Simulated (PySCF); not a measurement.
**Fl¹¹²⁺ (flerovium, charge +112): Hartree-Fock from Schrödinger to Dirac-Coulomb-Breit**

Occupied: 1s1/2. Hartree-Fock calculated with PySCF 2.14 in an uncontracted even-tempered set (15 s from 47 bohr⁻², ratio 2.7; 14 p from 56 bohr⁻², ratio 2.7), Gaussian nucleus throughout. NR is non-relativistic, sf-X2C the spin-free one-electron X2C Hamiltonian, X2C adds the bare one-electron spin-orbit term, X2C-SNSO screens it by Boettger's factors, DC is four-component Dirac-Coulomb, and the Gaunt and Breit terms are added at first order (total energies over the DC spinors, levels after relaxing the spinors in that mean field). QED terms are absent. Levels marked empty are virtual spinors of this ion.

| Hamiltonian | E (hartree) |
| --- | --- |
| NR | -12921.8671 |
| sf-X2C | -16435.8065 |
| X2C | -16435.8065 |
| X2C-SNSO | -16435.8065 |
| DC | -16453.3294 |
| DC+Gaunt | -16427.0459 |
| DC+Breit | -16427.0459 |

| level (eV) | NR | sf-X2C | X2C | X2C-SNSO | DC | DC+Gaunt | DC+Breit |
| --- | --- | --- | --- | --- | --- | --- | --- |
| 1s1/2 | -174844.8 | -221963.8 | -221963.8 | -221963.8 | -222437.4 | -221726.1 | -221726.1 |
| 2s1/2 (empty) | -42969.2 | -57939.8 | -57939.8 | -57939.8 | -58017.5 | -57925.1 | -57937.1 |
| 2p1/2 (empty) | -42758.8 | -47447.5 | -57905.1 | -57752.4 | -57773.2 | -57585.2 | -57603.6 |
| 2p3/2 (empty) | -42758.8 | -47447.5 | -44638.5 | -44659.8 | -44684.3 | -44619.2 | -44638.0 |
| 3s1/2 (empty) | -18989.1 | -24073.0 | -24073.0 | -24073.0 | -24094.7 | -24070.2 | -24073.6 |

Q: How large are the two-electron picture-change error of X2C and the Breit correction in the total energy?

A: X2C-1e lies 17.5230 hartree above Dirac-Coulomb; Gaunt adds 26.2835 and the full Breit term 26.2835 hartree.

```csv
interval (eV),X2C,X2C-SNSO,DC,DC+Gaunt,DC+Breit
2p3/2 − 2p1/2,13270,13090,13090,12970,12970
```

Weight of the small component: 1s1/2 0.217, 2s1/2 0.0564, 2p1/2 0.0569, 2p3/2 0.0439, 3s1/2 0.0235.

The whole ladder took 48 s of wall time on 1 thread of Neoverse-V1 (shared host), launched as `OMP_NUM_THREADS=1 python relrun3.py TASK.json OUT` (a driver that calls PySCF for each Hamiltonian).
